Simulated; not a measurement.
Reactions of `CC(Cl)[SiH2]N`.

Calculated with an electronic-structure code (gas phase, PBE0-D4/def2-TZVP geometries, no zero-point term in ΔE). CCSD(T)/CBS is the MP2 limit (def2-TZVPP, def2-QZVPP) plus CCSD(T) − MP2 in def2-TZVPP, frozen cores. This one scheme is used for every species. Functionals use def2-TZVPP. Triplets are unrestricted, without spin–orbit coupling. Elements past krypton have def2 core potentials. For Br, Mo outer-core shells are correlated without core-valence functions, which leaves a few kJ/mol of doubt a bond. Scalar relativity is left out up to krypton. One conformer a species, not always the lowest.

| reaction | PBE-D4 (kJ/mol) |
| --- | --- |
| `CC(Cl)[SiH2]N` + `C[N]=[Mo](=[O])([OH])[F]` → `C[N]=[Mo](=[O])([F])[O]C` + `N[SiH2]CCl` | 48 |
| `CC(Cl)[SiH2]N` + H₂ → `CC[SiH2]N` + HCl | -66 |
| `CC(Cl)[SiH2]N` + `C#C[SiH](C)Cl` → `C#C[Si](C)(C)Cl` + `N[SiH2]CCl` | -46 |
| `CC(Cl)[SiH2]N` + HBr → `CC(Cl)Br` + `N[SiH3]` | 54 |
| `CC(Cl)[SiH2]N` + NH₃ → `CC(N)[SiH2]N` + HCl | 26 |
| `CC(Cl)[SiH2]N` + `BNC` → `BN(C)[SiH2]N` + `CCCl` | -45 |
| `CC(Cl)[SiH2]N` + H₂ → `N[SiH2]CCl` + CH₄ | -59 |
| `CC(Cl)[SiH2]N` + HCl → `N[SiH2]C(Cl)Cl` + CH₄ | 18 |
| `CC(Cl)[SiH2]N` → `[CH2]` (triplet) + `N[SiH2]CCl` | 448 |

Q: Give the CCSD(T)/CBS values in the same order. (Estimate.)

A: the program gave: 52, -71, -46, 57, 27, -53, -60, 26, 443 kJ/mol.

Largest T1 diagnostic: 0.022, for `C[N]=[Mo](=[O])([OH])[F]`.

Wall-clock times of runs on species here: PBE0-D4/def2-TZVP vibrational analysis (15 runs), 0.15 s to 2.8 min each. They ran on 2 to 8 threads of various AMD EPYC, Arm Neoverse and Intel Xeon processors (where recorded), plus one NVIDIA H100 GPU for one of the runs. Some shared hosts and GPUs; development build.
